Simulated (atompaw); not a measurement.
**Before and after: PAW (atompaw) potential for Po (Z = 84)**

- Element: polonium (Po)
- Generator: atompaw 4.2.0.5
- Type: PAW
- Functional: PBE
- Relativity: non-relativistic
- Frozen core: [Xe] 4f14 5d10
- Valence charge: 6
- Reference configuration: 6s2 6p4
- Partial waves: 6s (bound): rc 2.15 bohr; 6s channel at 3 Ry: rc 1.90 bohr; 6p (bound): rc 2.15 bohr; 6p channel at 0.3 Ry: rc 2.15 bohr
- Local potential: vpsmatchnc scheme with l = 2 at 0 Ry, radius 1.85 bohr
- Core correction: smooth core density matched at 2.10 bohr
- Augmentation charge: sinc compensation charge, radius 2.10 bohr; PAW radius 2.15 bohr; waves and projectors: custom polynom vanderbiltortho

Change: wave 6p channel at 0.3 Ry: rc 2.15 bohr becomes 6p channel at 0.15 Ry: rc 2.15 bohr.

Cutoffs: the cutoffs (Ry, on a coarse ladder) from which the occupation-weighted sum of valence levels, in a spherical-Bessel basis at the reference potential, stays within 10 and 1 mRy of its value at 400 Ry; they do not see the model core or the augmentation charge, which bear on the density cutoff.

What does the change do?

The potential gets softer (15 Ry and 30 Ry → 15 Ry and 25 Ry); both files keep a bound ghost (p, s).

```tsv
quantity	base	changed
cutoff, loose	15 Ry	15 Ry
cutoff, tight	30 Ry	25 Ry
loose cutoff by channel (10 mRy a level)	s 10 Ry, p 6 Ry	s 10 Ry, p 15 Ry
bound ghosts	p, s	p, s
s: phases at 2.16 bohr within 0.05 rad from the reference energy up to (Ry; the scan ends near 5)	to the end of the scan	to the end of the scan
p: phases at 2.16 bohr within 0.05 rad from the reference energy up to (Ry; the scan ends near 5)	to the end of the scan	to the end of the scan
lowest overlap eigenvalue by channel	s 0.81, p 0.35	s 0.81, p 0.36
```

 A true bound ghost makes a file unfit for plane-wave use even where its test errors are small: the radial tests pick states by their node count and pass the ghost by. The cutoffs see the waves, projectors and local potential, not the compensation charge or the core.

The phases are scanned on a grid, which can step over a narrow ghost, so a range of agreement may be shorter than given.

Cost: two timed runs behind this took 0.72 s of wall time each, on one thread (processor not recorded).
